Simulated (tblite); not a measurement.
C6H5FNO (doublet state).
Geometry (GFN2-xTB, Å), atoms numbered from 1 in this order:
```xyz
14
C6H5FNO angstrom
C     -1.7511   -0.1423   -1.0520
C     -0.8133    0.0849    0.0754
O     -1.0579   -0.4783    1.3013
C      0.4654    0.7161   -0.0602
F      0.6115    1.4160   -1.2379
C      1.3312    1.1204    1.0707
C      1.7761    0.0379    0.4718
C      2.6011   -1.0318    0.2737
N      3.2534   -1.9516    0.0260
H     -1.7342   -1.1893   -1.3741
H     -2.7753    0.0990   -0.7590
H     -1.4734    0.4779   -1.8988
H     -1.8814   -0.9787    1.2635
H      1.4472    1.8193    1.8626
```

Computed values, GFN2-xTB/tblite, gas phase, harmonic and unscaled. Errors from tens to a few hundred cm⁻¹ against measured bands are possible. One conformer, not necessarily the lowest. Open shells enter through the occupations alone, without spin polarisation, and single modes of such species can be off by tens of per cent.

Harmonic wavenumbers (cm⁻¹): 51.3, 66.1, 84.5, 131.3, 193.8, 223.7, 308.2, 316.1, 347.0, 361.2, 424.8, 472.4, 519.9, 539.8, 569.9, 631.0, 700.7, 872.2, 945.2, 977.4, 1008.7, 1033.2, 1139.2, 1180.2, 1311.4, 1393.4, 1409.5, 1456.7, 1470.4, 1808.3, 2285.7, 2914.3, 2972.4, 3068.4, 3221.6, 3531.1.

A = 2425, B = 1151, C = 1045 MHz; mass 126.036 u (most abundant isotopes); point group C1, symmetry number 1; spin multiplicity 2.

Q: Zero-point energy?

A: ½Σν̃ = 19970 cm⁻¹ = 238.90 kJ/mol.

Q: Give the ideal-gas entropy at 200 K and 1 bar in the rigid-rotor, harmonic-oscillator model (classical rotation).

A: Translation 160.88, rotation 116.73, vibration 82.18, spin (R ln 2) 5.76: S = 365.6 J/(mol K).

Q: And Cp and H(200 K) − H(0)?

A: Cp = 121.44 J/(mol K), of which vibrations give 88.19 (their classical limit is 36 R = 299.3); H(200 K) − H(0) = 15.62 kJ/mol without the zero-point energy, 8.97 from vibrations.

Q: How do the functions run with temperature in this model?

A: 
| T (K) | S (J/(mol K)) | Cp (J/(mol K)) | H − H(0) (kJ/mol) | G − H(0) (kJ/mol) | ln q(vib) |
| --- | --- | --- | --- | --- | --- |
| 50 | 251.2 | 56.2 | 2.13 | -10.43 | 0.54 |
| 100 | 297.2 | 79.2 | 5.52 | -24.20 | 1.80 |
| 298.15 | 420.5 | 154.7 | 29.23 | -96.13 | 7.10 |
| 373.15 | 457.5 | 175.9 | 41.65 | -129.08 | 9.03 |
| 500 | 513.2 | 204.8 | 65.88 | -190.73 | 12.13 |
| 750 | 604.2 | 243.1 | 122.27 | -330.84 | 17.69 |
| 1000 | 677.7 | 267.4 | 186.30 | -491.37 | 22.58 |

q(vib) and H(0) count from the zero-point level.

Q: What must be added to the electronic energy to get the Gibbs energy at 200 K and 1 bar?

A: ZPE + [H(200 K) − H(0)] − T·S = 238.90 + 15.62 − 73.11 = 181.41 kJ/mol.

Hindered rotation and anharmonicity are outside this model. Other conformers, if any are populated, would add a mixing term that is left out. The structure is chiral; the term R ln 2 for an equal mix with its mirror image is left out.

Cost: the GFN2-xTB harmonic vibrations run behind this (14 atoms in its input) took 0.44 s on one thread of Arm Neoverse V1. The host was shared with other jobs, which can slow a run.
